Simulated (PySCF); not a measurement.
Isomers of C2H6S2Si, one GFN2-xTB conformer each. Single-point energies are computed at PBE0/pcSseg-1 (PySCF, gas phase, no added dispersion term), electronic only.

```tsv
SMILES	GFN2-xTB relative energy (kcal/mol)
C1CS[SiH2]S1	0.0
C=CS[SiH2]S	25.0
```

Conformers: `[CH2:1]1[CH2:2][S:3][SiH2:4][S:5]1` with S5–C1–C2–S3 -59°, C1–C2–S3–Si4 42°, C2–S3–Si4–S5 -12°, S3–Si4–S5–C1 -12°; `[CH2:1]=[CH:2][S:3][SiH2:4][SH:5]` with C1–C2–S3–Si4 -166°, C2–S3–Si4–S5 -178°, S3–Si4–S5–H 4°.

**Question.** What does PBE0/pcSseg-1 give for the same structures?

**Answer.** 
```csv
SMILES,PBE0/pcSseg-1 E (Eh),PBE0/pcSseg-1 (kcal/mol),GFN2-xTB (kcal/mol),point group
C1CS[SiH2]S1,-1165.19613,0.0,0.0,C2
C=CS[SiH2]S,-1165.15884,23.4,25.0,C1
```

Both levels put the same isomer lowest. As drawn, the higher has an S–H bond and a C=C bond outside aromatic rings, which the lower lacks.

**Question.** Which frontier levels, dipoles and rotational constants go with these structures?

**Answer.** 
```json
{"SMILES": "C1CS[SiH2]S1", "HOMO (eV, PBE0/pcSseg-1)": "-7.11", "LUMO (eV)": "-0.33", "dipole (D)": "1.00", "A, B, C (MHz)": "3582, 2555, 1592"}
{"SMILES": "C=CS[SiH2]S", "HOMO (eV, PBE0/pcSseg-1)": "-6.82", "LUMO (eV)": "-0.63", "dipole (D)": "1.61", "A, B, C (MHz)": "9914, 1012, 930.1"}
```

Time and hardware: of two timed runs behind this (PBE0/pcSseg-1 NMR shielding; inputs of 11 atoms), the shorter took 18 s of wall time and the longer 23 s, on one thread of Arm Neoverse N1 (where recorded). Some hosts were shared with other jobs, which can slow a run.
